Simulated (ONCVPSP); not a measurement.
**Scattering properties, ONCV potential for Th (Z = 90)**

* Element: Th
* Generator: ONCVPSP 4.0.1
* Type: optimised norm-conserving Vanderbilt (ONCV)
* Functional: PBE
* Relativity: scalar-relativistic
* Frozen core: [Xe] 4f14 5d10
* Valence charge: 12
* Reference configuration: 6s2 6p6 6d3 7s1
* Partial waves: 6s+7s: rc 2.45 bohr, ncon 3, nbas 7, qcut 4.8 1/bohr, 2 projectors; 6p: rc 1.95 bohr, ncon 3, nbas 6, qcut 4.6 1/bohr, 2 projectors, debl 2.5 Ha; 6d: rc 4.00 bohr, ncon 3, nbas 7, qcut 3.4 1/bohr, 3 projectors, debl 2.5 Ha; f scattering state at 0.44 Ha: rc 3.85 bohr, ncon 4, nbas 8, qcut 3.3 1/bohr, 2 projectors, debl 1.5 Ha
* Local potential: polynomial inside 1.75 bohr (lpopt 5, dvloc0 0 Ha)
* Core correction: none

In the f channel the program set the typed energies aside and used -0.104, 1.396 Ha.

The phase is arctan(r·R′/R) of the radial function R(r), unwrapped; energies in Ha, scanned from -3 to 5 Ha. A pole is an energy at which the radial function vanishes at the test radius. The pseudo phase is shifted by a multiple of π to meet the all-electron one at the reference energy, and phase errors are pseudo minus all-electron; the curves can meet again beyond the range given. Levels narrower than the energy grid can be missing from the lists of poles.

Problem. For each channel, where are the poles, and over which energies does the pseudopotential scatter like the atom?

Solution.

```csv
channel,radius (bohr),reference energy (Ha),"poles, all-electron","poles, pseudo",unbroken range about the reference energy with phases within 0.05 rad,phase error 1 Ha above the reference energy (rad)
s,2.49,-0.15,"-1.45, 3.09","-1.45, 0.99, 3.15",below 0.8,-0.062
p,1.98,-0.82,0.86,"0.86, 4.95",below 3.4,-0.000
d,4.06,-0.09,"0.06, 1.52, 3.84","0.06, 1.55, 3.88",the whole range,+0.017
f,3.92,-0.10,"-0.08, 1.09, 2.95","-0.08, 1.11, 2.34",below 0.1,+0.021
```

Note: no bound ghost flagged; GHOST(+) flagged for s at 26.0 eV, f at 62.0 eV, p at 134.7 eV, d at 173.2 eV.

Phases in the f channel:

```json
{"E (Ha)": "-2.98", "all-electron": "1.457", "pseudo": "1.456"}
{"E (Ha)": "-2.76", "all-electron": "1.452", "pseudo": "1.451"}
{"E (Ha)": "-2.54", "all-electron": "1.447", "pseudo": "1.446"}
{"E (Ha)": "-2.32", "all-electron": "1.441", "pseudo": "1.440"}
{"E (Ha)": "-2.10", "all-electron": "1.434", "pseudo": "1.433"}
{"E (Ha)": "-1.88", "all-electron": "1.426", "pseudo": "1.424"}
{"E (Ha)": "-1.66", "all-electron": "1.416", "pseudo": "1.414"}
{"E (Ha)": "-1.44", "all-electron": "1.404", "pseudo": "1.402"}
{"E (Ha)": "-1.22", "all-electron": "1.388", "pseudo": "1.387"}
{"E (Ha)": "-1.00", "all-electron": "1.368", "pseudo": "1.367"}
{"E (Ha)": "-0.78", "all-electron": "1.340", "pseudo": "1.340"}
{"E (Ha)": "-0.56", "all-electron": "1.296", "pseudo": "1.298"}
{"E (Ha)": "-0.34", "all-electron": "1.209", "pseudo": "1.215"}
{"E (Ha)": "-0.12", "all-electron": "-0.694", "pseudo": "-0.681"}
{"E (Ha)": "0.10", "all-electron": "-2.074", "pseudo": "-2.027"}
{"E (Ha)": "0.32", "all-electron": "-2.957", "pseudo": "-2.664"}
{"E (Ha)": "0.54", "all-electron": "-4.217", "pseudo": "-4.057"}
{"E (Ha)": "0.76", "all-electron": "-4.537", "pseudo": "-4.496"}
{"E (Ha)": "0.98", "all-electron": "-4.667", "pseudo": "-4.653"}
{"E (Ha)": "1.20", "all-electron": "-4.756", "pseudo": "-4.753"}
{"E (Ha)": "1.42", "all-electron": "-4.858", "pseudo": "-4.858"}
{"E (Ha)": "1.64", "all-electron": "-5.088", "pseudo": "-5.068"}
{"E (Ha)": "1.86", "all-electron": "-6.607", "pseudo": "-6.384"}
{"E (Ha)": "2.08", "all-electron": "-7.550", "pseudo": "-7.588"}
{"E (Ha)": "2.30", "all-electron": "-7.709", "pseudo": "-7.818"}
{"E (Ha)": "2.52", "all-electron": "-7.778", "pseudo": "-8.061"}
{"E (Ha)": "2.74", "all-electron": "-7.821", "pseudo": "-9.754"}
{"E (Ha)": "2.96", "all-electron": "-7.855", "pseudo": "-10.663"}
{"E (Ha)": "3.18", "all-electron": "-7.888", "pseudo": "-10.801"}
{"E (Ha)": "3.40", "all-electron": "-7.927", "pseudo": "-10.859"}
{"E (Ha)": "3.62", "all-electron": "-7.986", "pseudo": "-10.893"}
{"E (Ha)": "3.84", "all-electron": "-8.116", "pseudo": "-10.917"}
{"E (Ha)": "4.06", "all-electron": "-8.836", "pseudo": "-10.934"}
{"E (Ha)": "4.28", "all-electron": "-10.575", "pseudo": "-10.948"}
{"E (Ha)": "4.50", "all-electron": "-10.812", "pseudo": "-10.960"}
{"E (Ha)": "4.72", "all-electron": "-10.889", "pseudo": "-10.970"}
{"E (Ha)": "4.94", "all-electron": "-10.929", "pseudo": "-10.979"}
```

Cost: the ONCVPSP run behind this took 8.4 s on one thread (processor not recorded).
